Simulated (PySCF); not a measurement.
W(NMe)2Cl2, C2H6Cl2N2W (singlet state).
Bonds: W1–N2, W1–N7, W1–Cl12, W1–Cl13, N2–C3, N7–C8. Hydrogens: H4, H5, H6 on C3; H9, H10, H11 on C8.

Level of theory: PySCF 2.14.0, PBE0-D3(BJ)/def2-SVP geometry optimisation, gas phase, def2 core potentials past Kr.

Question: What internal coordinates does the optimisation give?

Answer: 
| bond | length (Å) |
| --- | --- |
| W1–N2, W1–N7 | 1.739 |
| W1–Cl12, W1–Cl13 | 2.307 |
| N2–C3, N7–C8 | 1.417 |
| C3–H4 and 5 like bonds | 1.103 |

Bonds in one row agree within 0.01 Å and their mean is given. A selection of angles:
| angle | degrees |
| --- | --- |
| N2–W1–N7 | 108.2 |
| N2–W1–Cl12 | 107.1 |
| N7–W1–Cl12 | 106.1 |
| Cl12–W1–Cl13 | 120.9 |
| W1–N2–C3 | 159.2 |
| N2–C3–H4 | 110.9 |
| H4–C3–H5 | 107.9 |
| N7–C8–H9 | 110.4 |

Torsions: N7–W1–N2–C3 1° (synperiplanar); N2–W1–N7–C8 -1° (synperiplanar).

W1 (tungsten bonded to 2 Cl and 2 N) is distorted tetrahedral (angles from 106.1° to 120.9°). N2 (nitrogen bonded to C and W) is bent (angle 159.2°).

Point group: Cs (every atom within 0.08 Å of its image). Whether it is a minimum is left open (no frequencies).

Hardware: one thread, Arm Neoverse V1 (aarch64), no GPU, on a shared host. Cost: 2.9 min wall, 0.60 GiB resident at most. This is the geometry optimisation.
